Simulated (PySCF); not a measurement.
Substituent effects on chemical shifts

Parent skeleton `[CH:1]#[C:2][SiH2:3][O:4][CH3:5]`; one hydrogen on atom 5 is replaced by X. Hydrogens on one atom are averaged.

A single conformation, equivalent nuclei averaged, gas phase, relativity neglected. Shielding tensors at PBE0/pcSseg-1 (GIAO); GFN2-xTB structure; PySCF 2.14.0 with density-fitted response routines.

Scale: ¹³C and ²⁹Si and ¹H vs TMS; H2O for ¹⁷O (reference shieldings calculated alike).

Parent (X = H): C1 103.1, C2 88.1, Si3 -49.7, O4 3.2, C5 53.2, H(C1) 1.97, H(Si3) 4.94, H(C5) 3.85 ppm. Effects are Δδ = δ(X) − δ(H), positive for deshielding.

(1) Give Δδ (ppm) for X = CHCl2, CHF2, SO2CH3, CH=NMe, N-pyrrolyl.

(2) Which position responds most, and to which substituents?

Answers

(1) 
| X | SMILES | C1 | C2 | Si3 | O4 | C5 | H(C1) | H(Si3) | H(C5) |
| --- | --- | --- | --- | --- | --- | --- | --- | --- | --- |
| CHCl2 | C#C[SiH2]OCC(Cl)Cl | +1.2 | -0.5 | +1.8 | +35.2 | +22.5 | +0.08 | +0.07 | +0.23 |
| CHF2 | C#C[SiH2]OCC(F)F | +1.6 | -1.3 | +3.2 | +17.0 | +16.3 | +0.10 | +0.10 | +0.23 |
| SO2CH3 | C#C[SiH2]OCS(C)(=O)=O | -1.1 | +4.4 | -4.0 | +20.2 | +30.4 | +0.06 | +0.09 | +0.61 |
| CH=NMe | C#C[SiH2]OC/C=N\C | +1.2 | -1.1 | +0.6 | +13.3 | +10.8 | +0.06 | +0.11 | +0.63 |
| N-pyrrolyl | C#C[SiH2]OCn1cccc1 | -1.2 | -0.8 | +0.1 | +65.6 | +23.3 | -0.15 | -0.40 | +1.80 |

(2) O4: from +13.3 ppm with CH=NMe to +65.6 ppm with N-pyrrolyl.

Experimental scales use liquid or dissolved standards, which lie at an offset from isolated H2O (liquid H2O: subtract about 36 ppm).

Time and hardware: 6 timed runs behind this (PBE0/pcSseg-1 NMR shielding; inputs of 11 to 19 atoms) took 7.5 to 68 s of wall time each (median 49 s), on one thread of Arm Neoverse N1 or Arm Neoverse V2 (where recorded). Some hosts were shared, so the times are rough.
